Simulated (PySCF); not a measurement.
# Structure elucidation problem

Molecular formula: C6H11ClOSi. Simulated spectra:

¹H NMR (400 MHz, computed): δ 6.65 (s, 1H), 4.30 (s, 3H), 2.87 (sept, 1H), 1.20 (d, 6H).

¹³C{¹H} NMR (computed): δ 201.3 (C), 181.1 (C), 136.6 (CH), 41.8 (CH), 23.5 (CH3).

Theoretical values (PySCF): coordinates at the GFN2-xTB level, GIAO PBE0/pcSseg-1 shieldings. Non-relativistic, no solvent model, averaged over atoms made equivalent by symmetry, fast rotation or ring inversion, one computed conformer.

δ = σ(ref) − σ, references computed at the same level: TMS for ¹H (σ = 31.72 ppm) and ¹³C (σ = 186.93 ppm).

**Question.** Choose the structure that fits.
A. CC(C)=C(C=O)C[SiH2]Cl
B. CC(C)/C([SiH3])=C/C(=O)Cl
C. CCCOC1=C([SiH2]Cl)C1

**Answer.** B. 

- Rings plus π bonds: 2 (no ring in the answer).
- 5 carbon signals for 6 carbons: some carbons are equivalent by symmetry or fast rotation.
- Carbon types of the structure: 2 × C, 2 × CH, 2 × CH3, leaving 3 H on heteroatoms.
- δC 201.3: β carbon of a C=C–C=O unit; conjugation with the carbonyl draws π density from the β position.
- δC 181.1: carbonyl carbon.
- δC 136.6: α carbon of a C=C–C=O unit; as expected for a trigonal carbon in a double bond.
- δC 41.8: allylic sp3 CH; a saturated carbon with 3 carbon neighbours and no heteroatom attached.
- δH 6.65: hydrogen on an α carbon of a C=C–C=O unit; olefinic region.

The others: CC(C)=C(C=O)C[SiH2]Cl would give 6 carbon signals, not 5; CCCOC1=C([SiH2]Cl)C1 would give 6 carbon signals, not 5.

Carbons that carry Cl, above all several Cl atoms, come out too deshielded, partly because spin–orbit coupling is missing. Shifts are as computed. Against solution values, carbons near 30 ppm lie about +3 ppm off and those near 130 ppm about +5 ppm; carbons on Cl a further +6 ppm. Of 1211 compounds with measured shifts, 218 miss one by over three times the rms of a fit or turn the order of signals round; such compounds aren't used in these exercises. Multiplicities follow the n + 1 count of equivalent neighbours, as no J values were calculated; m marks all less simple cases, F and P coupling included.

Cost: 3 timed runs behind this (PBE0/pcSseg-1 NMR shielding; inputs of 20 atoms) took 49 s to 1.7 min of wall time each, on one thread of various Arm Neoverse and Intel Xeon processors. The hosts were shared with other jobs, which can slow a run.
